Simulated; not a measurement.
Compare A (`NC1=C[SiH2]O1`) with its isomer B (`C1=NCO[SiH2]1`).

Gas-phase electronic energies from the program, PBE0-D4/def2-TZVP geometries. CCSD(T)/CBS is the MP2 limit (def2-TZVPP, def2-QZVPP) plus CCSD(T) − MP2 in def2-TZVPP, frozen cores. Functionals use def2-TZVPP. One conformer a species, not always the lowest.

Question: Which isomer does CCSD(T)/CBS put lower? Give the gap. (Best estimate.)

Answer: The calculation gave: B, by 5.5 kcal/mol.

Question: Give E(B) − E(A) in kcal/mol with HF/def2-TZVPP, MP2/def2-TZVPP, PBE-D4, CCSD(T)/def2-TZVPP, CCSD/def2-TZVPP, r2SCAN-D4, B2PLYP. (Estimate.)

Answer: the program gave: HF/def2-TZVPP -6.3, MP2/def2-TZVPP -3.6, PBE-D4 -2.6, CCSD(T)/def2-TZVPP -6.5, CCSD/def2-TZVPP -6.5, r2SCAN-D4 -2.2, B2PLYP -4.7. None reverses the order clearly.

Largest T1 diagnostic: 0.014.

Wall-clock time of a run on species here: PBE0-D4/def2-TZVP vibrational analysis, 2.3 min. It ran on 4 threads of virtual AMD Turin. Shared host; development build.
